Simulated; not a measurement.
Results of a calculation; reference values are marked as such.
Dispersion coefficients C6 (hartree bohr^6) between ground-configuration atoms and ions, from the Casimir-Polder integral (3/pi) of alpha_A(iw) alpha_B(iw). Level of theory: non-relativistic Kohn-Sham, LB94 model potential, spin-polarised, spherical densities, point nucleus; open shells are filled with parallel spins first (spin-orbit coupling, left out, can overturn this in heavy ions) (a radial shooting solver on a logarithmic mesh with Libxc functionals). Response by self-consistent Sternheimer equations with the Hartree and adiabatic LDA kernel. For heavy and open-shell atoms this level of theory can miss by tens of per cent.

C6       Fm   Ne2+     Hg     Pa    Db+   Dy2+    S2+     F+
Fm     2643
Ne2+  29.84  1.076
Hg    938.1  15.95  390.9
Pa     2982  34.19   1068   3367
Db+    1313  19.79  523.7   1491  710.5
Dy2+  224.0  6.571  113.1  257.2  142.9  42.36
S2+   207.0  4.635  97.26  237.8  126.0  32.04  26.41
F+    58.89  1.855  30.42  67.65  38.16  11.78  8.727  3.294

Static polarisabilities (bohr^3): Fm ([Rn] 5f12 7s2) 169.6, Ne2+ ([He] 2s2 2p4) 0.8579, Hg ([Hg]) 42.17, Pa ([Rn] 5f2 6d1 7s2) 189.4, Db+ ([Rn] 5f14 6d2 7s2) 64.01, Dy2+ ([Xe] 4f10) 7.116, S2+ ([Ne] 3s2 3p2) 7.309, F+ ([He] 2s2 2p4) 1.794. The combination rule 2 Ca Cb / ((alpha_b/alpha_a) Ca + (alpha_a/alpha_b) Cb) gives 199.9 for Dy2+-Fm, against 224.0 from the integral.

Run times: 8 timed runs behind this took 0.34 to 8.3 s of wall time each (median 3 s), on one thread (processor not recorded).
